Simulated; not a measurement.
Reactions of `C[Se][SiH](F)Cl`.

Isolated molecules relaxed with PBE0-D4/def2-TZVP; ΔE leaves out vibrations. CCSD(T)/CBS adds triple-zeta CCSD(T) − MP2 to the extrapolated MP2 energy (def2 sets, frozen cores). This one scheme is used for every species, atoms too. DFT in def2-TZVPP. B3LYP here is the variant with VWN-RPA as its local correlation; programs differ in this. No spin–orbit coupling; open shells (•) take unrestricted orbitals. Spin–orbit coupling would lower the free atoms: a little for C, Cl, F, Si; clearly for Se. Elements past krypton have def2 core potentials. For Ga, I, In, Se, W outer-core shells are correlated without core-valence functions, so the limit isn't a true one: a few kJ/mol of doubt a bond, and 10 to 20 or more in all where bonds break to atoms. Scalar relativity is left out up to krypton. Each species was taken in one conformer, which may not be the lowest. Close contacts that the SMILES don't draw, and that count in the energies: S···B 2.11 Å in `BCS[SiH](F)Cl`.

| reaction | CCSD(T)/CBS(def2) (kcal/mol) |
| --- | --- |
| `C[Se][SiH](F)Cl` → `C[Si](F)(Cl)[SeH]` | -15.1 |
| `C[Se][SiH](F)Cl` + `BCS` → `BCS[SiH](F)Cl` + `C[SeH]` | -6.6 |
| `C[Se][SiH](F)Cl` + HI → `F[SiH](Cl)I` + `C[SeH]` | ? |
| `C[Se][SiH](F)Cl` + `CSC` → `C[Se]C` + `CS[SiH](F)Cl` | -1.3 |
| `C[Se][SiH](F)Cl` → `F[Si]Cl` + `C[SeH]` | 50.7 |
| `C[Se][SiH](F)Cl` + `[F][GaH][Cl]` → `C[Se][GaH][F]` + `F[SiH](Cl)Cl` | -6.4 |
| `C[Se][SiH](F)Cl` → C• + Cl• + F• + 4 H• + Se• + Si• | 761.5 |
| `C[Se][SiH](F)Cl` + `[SiH3][SeH]` → `C[Se][Se][SiH3]` + `F[SiH2]Cl` | 11.0 |
| `C[Se][SiH](F)Cl` + `C[O][W]([NH2])(=[O])=[S]` → `CO[SiH](F)[Se]C` + `[NH2][W](=[O])(=[S])[Cl]` | ? |
| `C[Se][SiH](F)Cl` + `[Cl][InH2]` → `C[Se][InH][Cl]` + `F[SiH2]Cl` | ? |

(1) Fill in the missing values. (An estimate is asked.)

Largest T1 diagnostic: 0.022, for `[NH2][W](=[O])(=[S])[Cl]`.

## Answers

(1) The calculation gave: `C[Se][SiH](F)Cl` + HI → `F[SiH](Cl)I` + `C[SeH]`: -4.1 kcal/mol; `C[Se][SiH](F)Cl` + `C[O][W]([NH2])(=[O])=[S]` → `CO[SiH](F)[Se]C` + `[NH2][W](=[O])(=[S])[Cl]`: -7.5 kcal/mol; `C[Se][SiH](F)Cl` + `[Cl][InH2]` → `C[Se][InH][Cl]` + `F[SiH2]Cl`: -12.7 kcal/mol.

Wall-clock times of runs on species here (2 to 13 atoms): PBE0-D4/def2-TZVPP single point (22 runs), 0.35 to 7.5 s each on 2 to 4 threads, plus one NVIDIA H100 GPU for 2 of the runs; CCSD(T)/def2-TZVPP single point (22 runs), 0.8 s to 7.1 min each on 2 to 4 threads, plus one NVIDIA H100 GPU for 2 of the runs; PBE0-D4/def2-TZVP relaxation (22 runs), 2 s to 2.2 min each on 2 to 4 threads, plus one NVIDIA H100 GPU for 2 of the runs; PBE0-D4/def2-TZVP vibrational analysis (21 runs), 3.6 s to 5.4 min each on 2 to 4 threads, plus one NVIDIA H100 GPU for one of the runs. They ran on various AMD EPYC and Arm Neoverse processors (where recorded). Some hosts and some GPUs were shared with other jobs. The program was a development build.
